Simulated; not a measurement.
`CCC(O)(O)F` + `[SH][Sn][Cl]` → `C[S][Sn][Cl]` + `CC(O)(O)F`  (substitution at a C–C bond)

Program: an electronic-structure code. Geometries: PBE0-D4/def2-TZVP. ΔE: electronic, gas phase. CCSD(T)/CBS adds triple-zeta CCSD(T) − MP2 to the extrapolated MP2 energy (def2 sets, frozen cores). DFT in def2-TZVPP. def2 core potentials past Kr. For Sn outer-core shells are correlated without core-valence functions, which leaves a few kJ/mol of doubt a bond. Each species was taken in one conformer, which may not be the lowest.

(1) Is it downhill or uphill in electronic energy at CCSD(T)/CBS, and by how much? (An estimate is asked.)

(2) What do these levels give: PBE0-D4, ωB97X-V, ωB97M-V, HF/def2-TZVPP, CCSD/def2-TZVPP, HF/def2-QZVPP? (Best estimate.)

Largest T1 diagnostic among the species: 0.015.

Results:

(1) The program gave: Uphill: ΔE = +7.3 kJ/mol.

(2) The calculation gave: PBE0-D4 5.2, ωB97X-V 10.0, ωB97M-V 10.0, HF/def2-TZVPP 14.1, CCSD/def2-TZVPP 13.5, HF/def2-QZVPP 13.9 kJ/mol.

In def2-TZVPP, CCSD(T) changes the Hartree–Fock value by −3.3 kJ/mol (the triples alone add −2.7 kJ/mol) and MP2 changes it by −6.4 kJ/mol. From PBE to PBE0 (25 % exact exchange), in def2-TZVPP and without D4, ΔE moves by +4.6 kJ/mol.

Wall times of runs on species here (4 to 13 atoms): PBE0-D4/def2-TZVPP single point (4 runs), 1.6 to 7.5 s each on 2 to 4 threads, plus one NVIDIA H100 GPU for one of the runs; PBE0-D4/def2-TZVP vibrational analysis, 48 s on 2 threads. They ran on AMD EPYC 7R13 or Arm Neoverse V2 (where recorded). Some hosts and some GPUs were shared, and the program was a development build.
